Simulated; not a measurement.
Reactions of C$_{4}$H$_{10}$BF (`CCB(F)CC`).

Computed with an electronic-structure code on PBE0-D4/def2-TZVP structures; ΔE is electronic, products minus reactants. CCSD(T)/CBS adds triple-zeta CCSD(T) − MP2 to the extrapolated MP2 energy (def2 sets, frozen cores). This one scheme is used for every species, atoms too. For atomizations the MP2-based limit and the directly extrapolated one differ by several kJ/mol either way, and by 10 to 25 for some Ge, Se and Sn compounds, so smaller differences from it don't rank the levels. Open shells (•) are unrestricted, without spin–orbit coupling. Spin–orbit coupling would lower the free atoms: a little for B, C, F. Elements past krypton have def2 core potentials. Bonds to Br, Ga, Sn are less sure, by a few kJ/mol each and by 10 to 20 or more in all where they break to atoms, as the def2 sets lack core-valence functions. Scalar relativity is left out up to krypton. Each species was taken in one conformer, which may not be the lowest.

```tsv
reaction	MP2/CBS(def2) (kcal/mol)	CCSD(T)/CBS(def2) (kcal/mol)
`CCB(F)CC` + `[NH2][Sn][OH]` → `C[O][Sn][NH2]` + `CCB(C)F`	11.8	10.8
`CCB(F)CC` + HBr → `CCB(F)Br` + ethane	-21.6	-20.1
`CCB(F)CC` + HCl → `CCB(F)Cl` + ethane	-23.2	-22.1
`CCB(F)CC` + styrene → `C=CB(F)CC` + `CCc1ccccc1`	-0.2	-0.3
`CCB(F)CC` + `[NH2][Ga]([SH])[Cl]` → `C[NH][Ga]([SH])[Cl]` + `CCB(C)F`	8.0	7.6
`CCB(F)CC` → B• + 4 C• + F• + 10 H•	1561.6	1542.1
`CCB(F)CC` + `C=COC=C` → `C=CB(F)CC` + `C=COCC`	-2.9	-3.0
`CCB(F)CC` + `FB(F)S` → `CCB(F)F` + `CCB(F)S`	-5.4	-5.2
`CCB(F)CC` + `S=CS` → `CCB(F)S` + `CCC=S`	-14.9	-15.2
`CCB(F)CC` + H₂S → `CCB(F)S` + ethane	-18.4	-17.4
```

Largest T1 diagnostic: 0.018, for `S=CS`.

Wall times of runs on species here (2 to 18 atoms): PBE0-D4/def2-TZVP relaxation (22 runs), 0.6 s to 2.6 min each on 2 to 4 threads, plus one NVIDIA H100 GPU for 2 of the runs; PBE0-D4/def2-TZVP vibrational analysis (20 runs), 1.5 s to 6.8 min each on 2 to 4 threads, plus one NVIDIA H100 GPU for one of the runs. They ran on various AMD EPYC, Arm Neoverse and Intel Xeon processors (where recorded). Some hosts and some GPUs were shared, and the program was a development build.
